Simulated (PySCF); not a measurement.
## Lr+: excitation energy

Lr+ [Rn] 5f14 7s2 (1S) → Lr+ [Rn] 5f14 6d1 7s1 (3D), as a difference of total energies. Computed with PySCF 2.14 in cc-pVDZ-X2C (9s8p6d4f1g, 100 functions), with the spin-free X2C one-electron Hamiltonian (Gaussian nucleus). Correlated levels: valence: [Xe] 4f14 5d10 frozen; valence and next inner shell: [Kr] 4d10 4f14 frozen. The calculations carry no spin-orbit coupling.

```tsv
method	excitation energy (eV)
UHF	2.260
LDA	2.868
PBE	2.714
PBE0	2.591
r2SCAN	2.207
MP2 (valence)	3.144
SCS-MP2 (valence)	3.240
MP2 (valence and next inner shell)	3.158
SCS-MP2 (valence and next inner shell)	3.253
```

How much does correlation contribute at MP2 (valence and next inner shell)?

3.158 − (2.260) = 0.898 eV, measured against UHF.

A first-order spin-orbit estimate (lowest level to lowest level, LS coupling) adds -0.469 eV.
